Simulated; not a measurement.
Reactions of CH₃Cl₃STi (`C[S][Ti]([Cl])([Cl])[Cl]`).

Program: an electronic-structure code. Geometries: PBE0-D4/def2-TZVP. ΔE: electronic, gas phase. CCSD(T)/CBS is the MP2 limit (def2-TZVPP, def2-QZVPP) plus CCSD(T) − MP2 in def2-TZVPP, frozen cores. This one scheme is used for every species. Functionals use def2-TZVPP. def2 core potentials past Kr. For Ga, I, Ti outer-core shells are correlated without core-valence functions, which leaves a few kJ/mol of doubt a bond. Scalar relativity is left out up to krypton. Each species was taken in one conformer, which may not be the lowest.

```csv
reaction,ωB97X-V (kJ/mol),CCSD/CBS(def2) (kJ/mol),MP2/CBS(def2) (kJ/mol),HF/CBS(def2) (kJ/mol),CCSD(T)/CBS(def2) (kJ/mol)
`C[S][Ti]([Cl])([Cl])[Cl]` + `[CH3][Ga]([F])[F]` → `[CH3][Ti]([Cl])([Cl])[Cl]` + `C[S][Ga]([F])[F]`,35,28,64,6,48
`C[S][Ti]([Cl])([Cl])[Cl]` + `OB(O)F` → `COB(O)F` + `[SH][Ti]([Cl])([Cl])[Cl]`,44,49,63,32,53
`C[S][Ti]([Cl])([Cl])[Cl]` + `N[SiH](F)S` → `[SH][Ti]([Cl])([Cl])[Cl]` + `CS[SiH](N)F`,7,9,14,3,11
`C[S][Ti]([Cl])([Cl])[Cl]` + `C[Si](O)(F)F` → `C[S][Ti]([OH])([Cl])[Cl]` + `C[Si](F)(F)Cl`,24,33,46,35,37
`C[S][Ti]([Cl])([Cl])[Cl]` + HI → `[Cl][Ti]([Cl])([Cl])[I]` + CH₃SH,-36,-39,-50,-49,-40
`C[S][Ti]([Cl])([Cl])[Cl]` + `C=COC=O` → `C=C[O][Ti]([Cl])([Cl])[Cl]` + `CSC=O`,-51,-49,-35,-57,-45
`C[S][Ti]([Cl])([Cl])[Cl]` + `[NH2][Al]([F])[F]` → `[F][Ti]([Cl])([Cl])[Cl]` + `C[S][Al]([NH2])[F]`,1,22,52,-2,31
`C[S][Ti]([Cl])([Cl])[Cl]` + `CC1=CC(C(F)(F)F)=[O+][Ti-]([F])([F])([Cl])[O]1` → `CC1=CC(C(F)(F)F)=[O+][Ti-]([Cl])([Cl])([Cl])[O]1` + `C[S][Ti]([F])([F])[Cl]`,16,21,26,23,20
`C[S][Ti]([Cl])([Cl])[Cl]` + `CC(=N)Cl` → `C/N=C(/C)Cl` + `[SH][Ti]([Cl])([Cl])[Cl]`,13,15,19,9,17
`C[S][Ti]([Cl])([Cl])[Cl]` + `Cl[CH2][ZnH]` → `[Cl][Ti]([Cl])([Cl])[Cl]` + `CS[CH2][ZnH]`,-70,-68,-64,-77,-65
```

Largest T1 diagnostic: 0.026, for `[SH][Ti]([Cl])([Cl])[Cl]`, so its coupled-cluster energy is less sure.

Wall-clock times of runs on species here (2 to 18 atoms): PBE0-D4/def2-TZVPP single point (29 runs), 0.35 to 8.6 s each on 2 to 11 threads, plus one NVIDIA H100 GPU for 5 of the runs; PBE0-D4/def2-TZVP vibrational analysis (23 runs), 3.6 s to 3.7 min each on 2 to 8 threads, plus one NVIDIA H100 GPU for one of the runs. They ran on various AMD EPYC, Arm Neoverse and Intel Xeon processors (where recorded). Some hosts and some GPUs were shared, and the program was a development build.
